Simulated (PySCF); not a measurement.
Geometry:
```csv
atom,x (Å),y (Å),z (Å)
Zr1,0.085,0.033,-1.354
C2,0.503,-0.964,0.892
I3,1.556,-2.752,0.986
C4,-0.905,-0.842,0.770
C5,-1.205,0.540,0.721
C6,0.010,1.263,0.817
C7,1.072,0.334,0.924
H8,-1.613,-1.665,0.708
H9,-2.198,0.974,0.606
H10,0.113,2.347,0.789
H11,2.134,0.563,1.000
Cl12,2.317,0.058,-2.099
Cl13,-0.936,1.891,-2.365
Cl14,-0.954,-1.824,-2.351
```

Isolated molecule, scalar relativity only through the core potential, one conformer, equivalent nuclei averaged. GIAO KT2/pcSseg-1 (def2-TZVP on I, def2-TZVP on Zr) shieldings; PBE0-D3(BJ)/def2-SVP geometry; PySCF 2.14.

Chemical shifts δ = σref − σ; ¹³C, ¹H against TMS; HCl for ³⁵Cl, all at this level.

| atoms | nucleus | count | δ (ppm) |
| --- | --- | --- | --- |
| C2 | ¹³C | 1 | 110.5 |
| H9/H10 | ¹H | 2 | 6.45 |
| Cl12/Cl13/Cl14 | ³⁵Cl | 3 | ? |
| C4/C7 | ¹³C | 2 | 118.7 |
| C5/C6 | ¹³C | 2 | ? |
| H8/H11 | ¹H | 2 | 6.56 |

Complete the table.

Answers


- C5/C6: 112.8 ppm, carbon bonded to 2 C, Zr, H
- Cl12/Cl13/Cl14: 506 ppm, chlorine bonded to Zr

I, Zr is described by an effective core potential, so it has no shielding of its own here; spin–orbit effects on the atoms bonded to it, which can be large, are absent, and the values of these neighbours are rough. Shifts are as computed, not scaled to solution data. Of 1309 compounds with measured shifts, 239 miss one by over three times the rms of a fit or turn the order of signals round; such compounds aren't used in these exercises. The averaged Cl atoms aren't alike in the static structure (σ from 404 to 453 ppm); the average presumes fast exchange among these sites.

The PySCF run behind this (14 atoms in its input) needed 1.8 min on one thread of Arm Neoverse V1, with a peak memory of 1.2 GiB. The host was shared with other jobs.
